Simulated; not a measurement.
Results of a calculation; reference values are marked as such.
Species: Ac80+. Configuration: [He] 2s2 2p5 (the NIST ground configuration).

Code: a radial shooting solver on a logarithmic mesh with Libxc functionals. Model: scalar-relativistic Kohn-Sham, r2SCAN, spin-polarised, spherical densities, finite nucleus; open shells are filled with parallel spins first (spin-orbit coupling, left out, can overturn this in heavy ions); meta-GGA in the generalised Kohn-Sham scheme; Fermi nuclear charge, rms radius 5.6697 fm.

Energy parts (hartree):
part                       energy
total                 -15863.2385
kinetic                19502.5952
electron-nucleus      -36057.0284
Hartree                  849.9664
exchange-correlation    -158.7717

Orbitals (lengths in bohr, moments of r in powers of bohr):
orbital  occ.  eigenvalue (hartree)       <r^4>      <r>
1s up       1             -4252.318   2.319e-07  0.01431
1s down     1             -4251.294   2.317e-07  0.01431
2s up       1             -1020.642  0.00002967  0.05913
2s down     1             -1019.258  0.00002974  0.05916
2p up       3             -906.5112  0.00002529  0.05429
2p down     2             -904.8268  0.00002539  0.05434
3s up       0             -421.9615   0.0007754   0.1418
3s down     0             -421.4687   0.0007785   0.1420
3p up       0             -388.8482   0.0008149   0.1415
3p down     0             -388.3155   0.0008190   0.1417

The highest occupied level is 2p down at -24622 eV. The spin density at the nucleus is -280.1 e/bohr^3 (1s -896.6, 2s 616.5). For comparison, the ionisation energy in NIST's Atomic Spectra Database is 23890 eV (theoretical). In exact Kohn-Sham theory the highest level is minus the ionisation energy, but local and semilocal functionals leave it too shallow, through self-interaction and a potential that decays too fast; potentials with the right tail come closer. Summed over all electrons, <r^2> = 0.02686 bohr^2, which gives a Langevin (diamagnetic) susceptibility term of -0.0213 x 10^-6 cm^3/mol.

The calculation behind this took 0.08 s on one thread (processor not recorded).
